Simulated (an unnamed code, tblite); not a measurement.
Removing an electron: Mg(vinyl)2 (C4H6Mg). Charge 0, multiplicity 1. Geometry: PBE0-D4/def2-SVP. The unnamed code, gas phase; energy differences of separate SCF runs; the oxidised species was run as a doublet alone.

| atom | x (Å) | y (Å) | z (Å) |
| --- | --- | --- | --- |
| Mg1 | 0.091 | -0.041 | -0.005 |
| C2 | 0.350 | 0.849 | -1.869 |
| C3 | -0.119 | 0.294 | -3.001 |
| H4 | 0.880 | 1.805 | -2.019 |
| H5 | -0.669 | -0.658 | -3.016 |
| H6 | 0.013 | 0.750 | -3.994 |
| C7 | -0.175 | -0.925 | 1.862 |
| C8 | -0.020 | -0.236 | 3.007 |
| H9 | -0.448 | -1.983 | 2.003 |
| H10 | 0.251 | 0.830 | 3.030 |
| H11 | -0.153 | -0.685 | 4.002 |

The xTB rows come from tblite.

```json
{"level": "GFN1-xTB", "−HOMO (eV)": "10.53", "vertical IE (eV)": "13.32", "−LUMO (eV)": "6.83", "HOMO–LUMO gap (eV)": "3.69"}
{"level": "GFN2-xTB", "−HOMO (eV)": "8.80", "vertical IE (eV)": "11.63", "−LUMO (eV)": "6.53", "HOMO–LUMO gap (eV)": "2.27"}
{"level": "PBE0-D4/def2-TZVP", "−HOMO (eV)": "6.78", "vertical IE (eV)": "8.59", "−LUMO (eV)": "0.63", "HOMO–LUMO gap (eV)": "6.15"}
```

(1) Estimate the rows for PBE-D4/def2-TZVP, r2SCAN-D4/def2-TZVP.

Results:

(1) 
```csv
level,−HOMO (eV),vertical IE (eV),−LUMO (eV),HOMO–LUMO gap (eV)
PBE-D4/def2-TZVP,5.56,8.26,1.46,4.10
r2SCAN-D4/def2-TZVP,5.78,8.33,1.22,4.56
```

  Raw xTB energy differences between charge states are shifted by several eV; the methods need an empirical correction for them.

Timing (inputs of 11 atoms), wall time on AMD EPYC 7R43: r2SCAN-D4/def2-TZVP single point in the unnamed code (2 runs), 3.7 to 8.5 s each on 4 threads. The times give a sense of scale. The hosts were shared with other jobs. The unnamed code was a development build.
